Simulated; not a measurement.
Kinetic energies: the exact non-interacting value of the Kohn-Sham orbitals and orbital-free approximations, as 100 (|E| - |E exact|)/|E exact|, negative where the magnitude is too small. Species: C3+ [He] 2s1; Lu2+ [Xe] 4f14 6s1; Ga3+ [Ar] 3d10. Calculated with a radial shooting solver on a logarithmic mesh with Libxc functionals: non-relativistic Kohn-Sham, r2SCAN, spin-polarised, spherical densities, point nucleus; meta-GGA in the generalised Kohn-Sham scheme. Every spin shell is full or empty, so the densities are truly spherical. Functionals are evaluated on that one density, not self-consistently.

| functional | C3+ | Lu2+ | Ga3+ |
|---|---|---|---|
| exact (hartree) | 34.7240 | 13851.6 | 1921.51 |
| Thomas-Fermi | -9.85 | -4.85 | -6.25 |
| von Weizsacker | -5.41 | -63.08 | -51.11 |
| TF + vW | +84.74 | +32.07 | +42.65 |
| TF + vW/9 | +0.66 | -0.75 | -0.81 |
| LC94 | +0.46 | -0.04 | -0.06 |
| revAPBEK | +1.24 | +0.14 | +0.27 |
| Perdew 92 | +0.68 | -0.74 | -0.80 |
| Thakkar | +0.67 | -0.79 | -0.52 |
| Pearson | -3.86 | -0.92 | -1.24 |
| Ernzerhof | +3.48 | -0.53 | -0.42 |

Cost: 3 timed runs behind this took 0.06 to 0.22 s of wall time each, on one thread (processor not recorded).
